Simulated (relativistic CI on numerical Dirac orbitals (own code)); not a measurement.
# Md16+: computed level list

Calculated at this level of theory: Dirac-Coulomb-Breit CI, orbitals from a KLI potential per configuration, a model potential for QED, unscaled Slater integrals (own radial code, finite nucleus).

Configurations in the expansion (outside the closed core [Xe] 4f14 5d10): 5f⁵6s², 5f⁴6s²6p, 5f⁵6s6p, 5f⁷, 5f⁶6s, 5f⁴6s²6d, 5f³6s²6p7s, 5f⁴6s²7s, 5f⁴6s²8s, 5f⁴6s7s², 5f³6s²7s², 5f²6s²6p7s², 5f³6s6p7s², 5f²6s²6d7s², 5f²6s²7s²8s. Double excitations out of closed p, d and f shells are left out; levels of such configurations are missing from the list, as are those of other unlisted configurations, and high levels can miss mixing partners.

```
No.  Configuration  Term     J  E (cm⁻¹)   %  Next component (%)  Lifetime (s)
  1      5f⁴(5I)6p   ⁶K°   9/2       0.0  49              35 ⁴I°              
  2      5f⁴(5I)6p   ⁴H°   7/2   15828.2  46              29 ⁶I°      6.79e-01
  3      5f⁴(5I)6p   ⁶K°  11/2   17870.0  53              21 ⁴I°      3.57e-03
  4      5f⁴(3F)6p   ⁴G°   5/2   18929.7  21              13 ²F°      2.24e+02
  5      5f⁴(5I)6p   ⁴H°   9/2   24821.8  29              22 ⁶I°      1.03e-02
  6      5f⁴(5I)6p   ⁶K°  13/2   29165.4  32              21 ⁴K°      1.32e-02
  7      5f⁴(5F)6p   ⁶G°   3/2   29486.4  44              32 ⁴F°      4.83e-02
  8         5f⁵6s²   ⁶H°   5/2   30579.0  20     14 5f⁴6s²6p ⁴F°              
  9      5f⁴(3F)6p   ⁴F°   3/2   33068.8  28              17 ²D°      4.71e-01
 10      5f⁴(3K)6p   ⁴L°  15/2   35097.2  21              20 ⁴K°      1.47e-01
 11      5f⁴(3G)6p   ⁴H°   7/2   35236.4  25              19 ⁴G°      1.02e-02
 12         5f⁵6s²   ⁶H°   7/2   37659.2  19              15 ⁴G°              
 13      5f⁴(5I)6p   ⁴H°   9/2   37790.5  23              11 ⁶H°      2.30e-03
 14      5f⁴(3F)6p   ⁴G°   5/2   38019.3  17              17 ⁶H°      6.03e-02
 15      5f⁴(5S)6p   ⁴P°   5/2   39743.2  14              13 ⁶G°      1.03e-02
 16      5f⁴(5I)6p   ⁴H°  11/2   39877.0  24              22 ⁶H°      4.75e-03
 17      5f⁴(5S)6p   ⁶P°   3/2   39938.3  36              20 ⁴P°      6.67e-02
 18      5f⁴(3K)6p   ²L°  17/2   40287.5  21              21 ²M°      4.11e-01
 19      5f⁴(5F)6p   ⁴D°   1/2   42820.2  27       25 5f⁵6s² ⁶F°      2.35e-02
 20         5f⁵6s²   ⁶F°   3/2   45054.3  27              20 ⁴F°              
 21         5f⁵6s²   ⁶H°   5/2   45532.6  28               9 ⁶F°              
 22      5f⁴(5F)6p   ⁶G°   7/2   46945.7  25              17 ⁴F°              
 23       5f⁴6s²6p   ⁴G°   9/2   47942.1  12              10 ⁴F°              
 24      5f⁴(5I)6p   ⁶H°  13/2   48384.2  22              19 ⁴I°      2.87e-02
 25      5f⁴(3K)6p   ⁴L°  13/2   49453.4  40              17 ²K°      1.43e-03
 26      5f⁴(3G)6p   ²H°  11/2   50883.5  14              13 ⁴G°      9.62e-03
 27         5f⁵6s²   ⁶H°   7/2   51698.1  39     11 5f⁴6s²6p ⁴H°              
 28      5f⁴(5G)6p   ⁴F°   5/2   51828.1  17              14 ⁶G°      6.71e-03
 29      5f⁴(3L)6p   ⁴M°  15/2   52102.3  22              12 ⁶I°      3.36e-03
 30         5f⁵6s²   ⁶H°   9/2   54187.0  42      9 5f⁴6s²6p ⁶H°              
 31      5f⁴(3K)6p   ⁴I°  15/2   54410.9  25              15 ²K°      1.53e-02
 32      5f⁴(3K)6p   ²I°  11/2   55414.7  23              17 ⁴K°      3.32e-03
 33         5f⁵6s²   ⁶F°   7/2   56703.0  20     15 5f⁴6s²6p ⁶H°      3.47e-03
 34      5f⁴(3P)6p   ⁴D°   1/2   57319.9  32              31 ⁶F°      2.45e-02
 35      5f⁴(5F)6p   ⁴G°   9/2   57410.6  18              18 ⁶G°      1.99e-03
 36      5f⁴(5F)6p   ⁶F°   7/2   58040.0  20              17 ⁴F°      4.30e-03
 37      5f⁴(3G)6p   ²F°   5/2   59194.5  23              19 ⁴G°      3.07e-03
 38      5f⁴(3P)6p   ⁴D°   3/2   59552.9  25              19 ⁶F°      3.37e-03
 39      5f⁴(3P)6p   ⁴D°   1/2   59630.5  36              14 ⁶F°      9.98e-03
 40      5f⁴(3M)6p   ⁴N°  17/2   60235.0  28              23 ⁴K°      3.22e-03
 41         5f⁵6s²   ⁶H°  11/2   60984.6  50      9 5f⁴6s²6p ²I°      4.68e-03
 42         5f⁵6s²   ⁶F°   3/2   61253.0  17     14 5f⁴6s²6p ⁴F°      3.74e-03
 43      5f⁴(3M)6p   ⁴M°  15/2   61281.9  12       12 5f⁵6s² ⁴I°      1.60e-02
 44      5f⁴(5G)6p   ⁶H°   9/2   61570.6  23              12 ⁴H°      2.30e-03
 45      5f⁴(3F)6p   ²D°   3/2   62666.2  22              13 ⁴F°      5.32e-03
 46      5f⁴(3D)6p   ⁴F°   5/2   62777.1  22              12 ²F°      2.67e-03
 47      5f⁴(3L)6p   ²K°  13/2   63170.1  19              19 ⁴L°      2.96e-03
 48      5f⁴(3G)6p   ⁴H°   7/2   63255.7  30              13 ⁶G°      1.98e-03
 49      5f⁴(3P)6p   ⁴D°   1/2   64347.2  34              25 ⁴P°      6.88e-03
 50      5f⁴(1D)6p   ²F°   5/2   65482.9  20              16 ⁴G°      3.58e-03
 51      5f⁴(3I)6p   ²H°   9/2   65610.5  19              14 ⁴I°      3.22e-03
 52         5f⁵6s²   ⁶H°  13/2   65917.4  41              22 ⁴I°      3.12e-02
 53      5f⁴(5D)6p   ⁶F°   1/2   66661.2  25       20 5f⁵6s² ⁶F°      7.85e-03
 54      5f⁴(5F)6p   ⁴F°   9/2   66709.7  21              18 ⁶D°      1.61e-02
 55      5f⁴(3I)6p   ⁴K°  11/2   66835.0  26              10 ⁴I°      3.64e-03
 56      5f⁴(5G)6p   ⁴H°  11/2   68464.7  20              17 ⁶H°      4.18e-03
 57         5f⁵6s²   ²F°   5/2   68735.3  14     14 5f⁴6s²6p ⁴G°      1.15e-03
 58       5f⁴6s²6p   ²L°  15/2   69726.8  16              14 ⁴M°      6.82e-03
 59      5f⁴(3F)6p   ⁴F°   7/2   70117.9  17              13 ⁴G°      4.74e-03
 60      5f⁴(1L)6p   ²M°  17/2   70238.0  29              28 ⁴M°      4.10e-03
 61       5f⁴6s²6p   ⁴G°   9/2   70416.5  12              12 ⁴F°      2.89e-03
 62         5f⁵6s²   ⁴F°   3/2   71301.8  36     17 5f⁴6s²6p ⁴D°      1.55e-03
 63      5f⁴(3M)6p   ⁴N°  19/2   72676.9  33              26 ⁴M°      3.21e-03
 64      5f⁴(3F)6p   ⁴G°   5/2   73013.6  14              12 ²F°      1.55e-03
 65      5f⁴(5D)6p   ⁴P°   3/2   73071.9  21              17 ⁶D°      4.83e-03
 66      5f⁴(3H)6p   ⁴I°  11/2   73252.3  17              16 ⁴H°      3.88e-03
 67      5f⁴(3H)6p   ⁴I°  11/2   73625.5  16              12 ⁶F°      1.90e-03
 68      5f⁴(5G)6p   ⁴H°  13/2   73681.0  20              15 ²I°      9.69e-03
 69      5f⁴(5D)6p   ⁶F°   3/2   73790.5  40              18 ⁴D°      5.56e-03
 70       5f⁴6s²6p   ²G°   7/2   74275.7  15              15 ²F°      4.58e-03
```

Energies count from the lowest computed level; ° marks odd parity; lifetimes are radiative, by E1, M1, E2, M2, E3 decay to levels of this space only; some are left blank where a channel outside the calculation adds to the decay or the decay crosses a small, uncertain gap. Percentages are summed over parent terms; the parents shown are those of the largest component, closed shells are left out there.

The mean weight of the leading LS term, summed over parents, in these 70 levels is 26 %, and that of the leading jj configuration (from the same eigenvectors) 56 %, so jj coupling describes them better and the LS labels are nominal.

At this charge transitions that keep the count of f electrons are usually good to a few per cent. Terms inside the open d or f shell come out 10 to 20 % too wide with unscaled integrals. Levels that differ in their count of f electrons can be misplaced by several ten thousand cm⁻¹, since the correlation energy of f electrons is missing or only estimated; rates across such gaps can be off by orders of magnitude. The computed lowest level isn't the tabulated ground level, which NIST ASD gives as 5f5 °; for such ions that label comes from theory and may be the wrong one.

LS names give the leading component of a level, which can be under half, so a name can repeat, a term be missing and a line seem to break the LS rules.

Cost: the calculation behind this took 7 s of wall time on one thread of AMD EPYC 7R43 (Zen 3). The host was shared with other jobs.
